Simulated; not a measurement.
All-electron atom: Pu15+ in [Xe] 4f14 5d10 6s1. All-electron calculation, Dirac Kohn-Sham, LB94 model potential, spin-unpolarised, spherical densities, finite nucleus; Fermi nuclear charge, rms radius 5.8948 fm. Program: a radial shooting solver on a logarithmic mesh with Libxc functionals.

Spin-orbit splittings of the eigenvalues, e(l+1/2) - e(l-1/2), with zeta = 2 splitting/(2l+1) and mean radii in bohr:

\begin{tabular}{lrrrrr}
shell & occ. & splitting (eV) & zeta (eV) & <r> j=l-1/2 & <r> j=l+1/2 \\ \hline
2p & 6 & 4292 & 2861 & 0.04402 & 0.05454 \\
3p & 6 & 993.7 & 662.5 & 0.1334 & 0.1522 \\
3d & 10 & 199.4 & 79.77 & 0.1310 & 0.1366 \\
4p & 6 & 261.0 & 174.0 & 0.3066 & 0.3435 \\
4d & 10 & 47.88 & 19.15 & 0.3389 & 0.3498 \\
4f & 14 & 12.86 & 3.674 & 0.3356 & 0.3409 \\
5p & 6 & 66.99 & 44.66 & 0.6522 & 0.7265 \\
5d & 10 & 10.59 & 4.235 & 0.7891 & 0.8114 \\
\end{tabular}

Timing: the calculation behind this took 0.16 s (wall time) on one thread (processor not recorded).
